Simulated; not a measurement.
Valence configurations of Sg3+ (all share [Rn]). Method: Dirac Kohn-Sham, BLYP, spin-unpolarised, spherical densities, point nucleus; open shells fill j = l - 1/2 first; computed with a radial shooting solver on a logarithmic mesh with Libxc functionals. Energies are relative to 5f14 6d3; eigenvalues in eV.

\begin{tabular}{lrrrrrr}
valence & E (eV) & e(5f5/2) & e(5f7/2) & e(6d3/2) & e(6d5/2) & e(7p1/2) \\ \hline
5f14 6d3 & 0.000 & -58.102 & -54.398 & -29.723 & - & - \\
5f14 6d2 7p1 & 7.253 & -61.470 & -57.758 & -32.057 & - & -24.274 \\
5f13 6d3 7p1 & 34.962 & -67.246 & -63.413 & -33.680 & - & -24.840 \\
5f12 6d4 7p1 & 66.751 & -73.075 & -69.120 & -35.260 & - & -25.356 \\
5f13 6d2 7p2 & 44.369 & -70.734 & -66.891 & -36.073 & - & -26.095 \\
5f13 6d1.5 7s0.5 7p2 & 45.655 & -72.002 & -68.155 & -36.886 & - & -26.479 \\
5f14 6d2 7s1 & 0.248 & -60.434 & -56.724 & -31.247 & - & - \\
5f13.5 6d3 7s0.5 & 13.091 & -62.126 & -58.358 & -31.284 & - & - \\
5f14 6d2.5 7p0.5 & 3.495 & -59.776 & -56.068 & -30.887 & - & -23.635 \\
5f12 6d5 & 59.633 & -70.001 & -66.052 & -33.051 & -30.837 & - \\
\end{tabular}

NIST lists [Rn] 5f14 6d3 as the ground configuration; this level of theory agrees among the configurations tried. The energies are those of spherical spin-averaged densities, not of single terms.

Timing: 10 timed runs behind this took 0.17 to 0.18 s of wall time each (median 0.18 s), on one thread (processor not recorded).
